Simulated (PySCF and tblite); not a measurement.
Results of a calculation; reference values are marked as such.
C4H3BrF4O, numbered as in [F:1]/[C:2]([Br:3])=[CH:4]\[CH2:5][O:6][C:7]([F:8])([F:9])[F:10].

Free energies: B3LYP-D3(BJ)/def2-SVP on GFN2-xTB structures plus GFN2-xTB thermal terms, symmetry and mirror images included. Conformers within 2.5 kcal/mol (GFN2-xTB free energy) were kept, 4 at most. Run with PySCF (density fitting) and tblite.

Rotational constants are equilibrium values for the commonest isotopes; dipoles come from the energy level named.

Torsions listed: C2–C4–C5–O6, C4–C5–O6–C7. Of a mirror pair one member is shown.

| conformer | shape | symmetry | weight % |
| --- | --- | --- | --- |
| 1 | 134°, 178° | C1 (pair) | 56.8 |
| 2 | -129°, 73° | C1 (pair) | 42.0 |
| 3 | -20°, -82° | C1 (pair) | 0.7 |
| 4 | 0°, 180° | Cs | 0.4 |

Sets of constants, in random order:

```json
{"set": "P", "A (MHz)": "3126", "B (MHz)": "305", "C (MHz)": "292", "abs μa (D)": "1.29", "abs μb (D)": "2.59", "abs μc (D)": "0.00"}
{"set": "Q", "A (MHz)": "2218", "B (MHz)": "376", "C (MHz)": "363", "abs μa (D)": "1.30", "abs μb (D)": "1.07", "abs μc (D)": "1.54"}
{"set": "R", "A (MHz)": "2932", "B (MHz)": "269", "C (MHz)": "260", "abs μa (D)": "1.69", "abs μb (D)": "0.06", "abs μc (D)": "1.06"}
{"set": "S", "A (MHz)": "2436", "B (MHz)": "400", "C (MHz)": "385", "abs μa (D)": "1.07", "abs μb (D)": "2.84", "abs μc (D)": "0.13"}
```

Task: Match each set to its conformer.

Result: P is conformer 4, Q is conformer 2, R is conformer 1, S is conformer 3.

The minima are those of GFN2-xTB; planar forms about aryl–S or allylic bonds may be saddles in DFT.


Conformer gaps in def2-SVP on xTB geometries can be 2 kcal/mol too large for S=O, P=O and other polar bonds.

The calculation behind this (13 atoms in its input) took 3.1 min (wall time) on one thread of Arm Neoverse V1. The host was shared with other jobs, which can slow a run.
